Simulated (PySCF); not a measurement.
PySCF 2.14 output of an unrestricted M06 calculation on a single atom or ion in aug-cc-pwCVTZ-DK3 with one added diffuse shell each of s, d, f type (12s10p9d6f1g, 138 functions), with the spin-free X2C one-electron Hamiltonian (Gaussian nucleus):

```
SCF conv_tol = 1e-09
number electrons alpha = 44  beta = 41
    Y. Zhao and D. G. Truhlar.,  Theor. Chem. Acc. 120, 215 (2008)
    Y. Zhao and D. G. Truhlar.,  Theor. Chem. Acc. 120, 215 (2008)
cycle= 1 E= -22871.1418657128  delta_E= -0.012  |g|= 0.0861  |ddm|= 2.08
cycle= 2 E= -22871.1422872525  delta_E= -0.000422  |g|= 0.0396  |ddm|= 0.32
cycle= 3 E= -22871.1423595138  delta_E= -7.23e-05  |g|= 0.00607  |ddm|= 0.0655
cycle= 4 E= -22871.1423633942  delta_E= -3.88e-06  |g|= 0.000882  |ddm|= 0.013
cycle= 5 E= -22871.1423636339  delta_E= -2.4e-07  |g|= 0.000201  |ddm|= 0.00622
cycle= 6 E= -22871.1423636487  delta_E= -1.48e-08  |g|= 1.66e-05  |ddm|= 0.00188
cycle= 7 E= -22871.1423636489  delta_E= -1.82e-10  |g|= 2.94e-06  |ddm|= 0.000288
converged SCF energy = -22871.1423636489  <S^2> = 3.7515392  2S+1 = 4.0007695
```

The run itself started from symmetry-adapted Hartree-Fock orbitals and held the occupation by maximum overlap, on a logarithmic radial grid, so the iterations belong to that start.

Which element, charge and spin multiplicity is this?

At (astatine, neutral), multiplicity 4; the state was [Xe] 4f14 5d10 6s2 6p4 7s1, high-spin 4P determinant (an excited configuration).

Spin-orbit coupling is strong in this species (close to jj coupling), so the high-spin LS determinant is a model state, not a physical level. The outer electron is Rydberg-like, and this basis confines it to a smaller radius and binds it less than a complete one would.
